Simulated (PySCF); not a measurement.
## A run with a changed setting

The sound run of Lu(CN)3 (singlet in the valence; each metal's 4f electrons, 14 of them, lie in its core potential, out of spins and levels) uses PySCF 2.14.0, RKS PBE0, Lu lcecp-1-SVP with ECP60, C def2-SVP, N def2-SVP; non-relativistic Hamiltonian with scalar-relativistic core potentials where named; density fitting; no spin-orbit coupling, grid (50, 194), threshold 1e-8 and 55 cycles at the relaxed geometry:
```xyz
7

Lu    0.0000    0.0000    0.0000
C     2.2911    0.0000    0.0000
N     3.4570    0.0000    0.0000
C    -1.1455    1.9841    0.0000
N    -1.7285    2.9939    0.0000
C    -1.1455   -1.9841    0.0000
N    -1.7285   -2.9939    0.0000
```
This run, with dm0 from free metal ions and neutral atoms, differs:

```python
mol = gto.M(atom='''
Lu    -0.00000     0.00000     0.00000
C      0.80000     0.00000    -0.00000
N      3.45700     0.00001    -0.00000
C     -1.14554     1.98412     0.00000
N     -1.72851     2.99385     0.00000
C     -1.14553    -1.98413    -0.00000
N     -1.72849    -2.99385    -0.00000''',
    basis={'Lu': 'lcecp-1-SVP', 'C': 'def2-SVP', 'N': 'def2-SVP'},
    ecp={'Lu': 'lcecp-1-SVP'},
    charge=0, spin=0)
mf = dft.RKS(mol, xc='PBE0')
mf.grids.atom_grid = (50, 194)  # f atoms: unpruned, at least (60, 302)
mf = mf.density_fit()  # fitting sets: Lu AutoAux, C def2-universal-JKFIT, N def2-universal-JKFIT
mf.conv_tol = 1e-08; mf.max_cycle = 81
mf.kernel(dm0)
mf.nuc_grad_method().kernel()
```

What was changed, and how did it end?

One atom was put far too close to the first. It converged in 18 cycles, 135.133 eV from the sound run, largest force component 596.52 eV/Å. The cycle limit differs too. These settings are unsound on purpose: the numbers aren't the compound's.
```
init E= -319.810134332978
cycle= 1 E= -309.255206715362  delta_E= 10.6  |g|=  2.2  |ddm|= 6.27
cycle= 2 E= -280.884750567549  delta_E= 28.4  |g|= 5.66  |ddm|= 12.2
cycle= 3 E= -307.669005566552  delta_E= -26.8  |g|= 3.24  |ddm|= 10.4
cycle= 4 E= -312.390656671162  delta_E= -4.72  |g|= 1.19  |ddm|= 3.03
cycle= 5 E= -312.875888189403  delta_E= -0.485  |g|= 0.741  |ddm|= 2.31
...
cycle= 16 E= -313.029968377585  delta_E= -3.96e-07  |g|= 0.00022  |ddm|= 0.00113
cycle= 17 E= -313.029968396689  delta_E= -1.91e-08  |g|= 4.6e-05  |ddm|= 0.000256
cycle= 18 E= -313.029968397562  delta_E= -8.73e-10  |g|= 9.86e-07  |ddm|= 6.79e-05
Extra cycle  E= -313.029968397526  delta_E= 3.55e-11  |g|= 9.42e-06  |ddm|= 1.47e-05
converged SCF energy = -313.029968397526
```

Run from Python with OMP_NUM_THREADS=2; the lines above give its settings.
It took 10 s on 2 threads of Intel(R) Xeon(R) Platinum 8259CL CPU @ 2.50GHz (Skylake/Cascade Lake), with other jobs on the host.

An lcecp potential fixes the number of 4f electrons, so in runs with it no electron can move into or out of that shell.
